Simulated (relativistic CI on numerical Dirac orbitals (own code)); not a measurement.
## Radial parameters of Ts¹¹⁵⁺

Method of calculation: Dirac-Coulomb-Breit CI, KLI orbitals optimised for each configuration, QED by a radiative potential, unscaled Slater integrals (own radial code, finite nucleus).

Slater integrals F^k, G^k are unscaled and averaged over j, outside the closed core (none); ζ comes from projecting the Hamiltonian with its Breit term on Σ l·s of the shell.

- 1s2s: G^0(1s,2s) = 1.5346e+06 cm⁻¹; <r>(1s) = 0.0089, <r^2>(1s) = 0.0001173, <r>(2s) = 0.0353, <r^2>(2s) = 0.001548 (bohr units).
- 1s2p: G^1(1s,2p) = 1.0812e+06, ζ(2p) = 8.4472e+07 cm⁻¹; <r>(1s) = 0.008899, <r^2>(1s) = 0.0001173, <r>(2p) = 0.03537, <r^2>(2p) = 0.001598 (bohr units).
- 1s3s: G^0(1s,3s) = 379740 cm⁻¹; <r>(1s) = 0.008893, <r^2>(1s) = 0.0001171, <r>(3s) = 0.08777, <r^2>(3s) = 0.008983 (bohr units).

Averages of the first 10 configurations, taken without configuration mixing, which lowers the lowest level and can move excited configurations by several eV; other configurations of the list can lie among them:

| Configuration | Parity | States | Average energy above the lowest level (eV) |
| --- | --- | --- | --- |
| 1s² | even | 1 | 3 |
| 1s2s | even | 4 | 173996 |
| 1s2p | odd | 12 | 184228 |
| 1s3s | even | 4 | 211180 |
| 1s3p | odd | 12 | 214218 |
| 1s3d | even | 20 | 216327 |
| 1s4s | even | 4 | 223423 |
| 1s4p | odd | 12 | 224670 |
| 1s4d | even | 20 | 225547 |
| 1s4f | odd | 28 | 225809 |

A run of the calculation behind this took 1.7 s of wall time on one thread (processor not recorded).
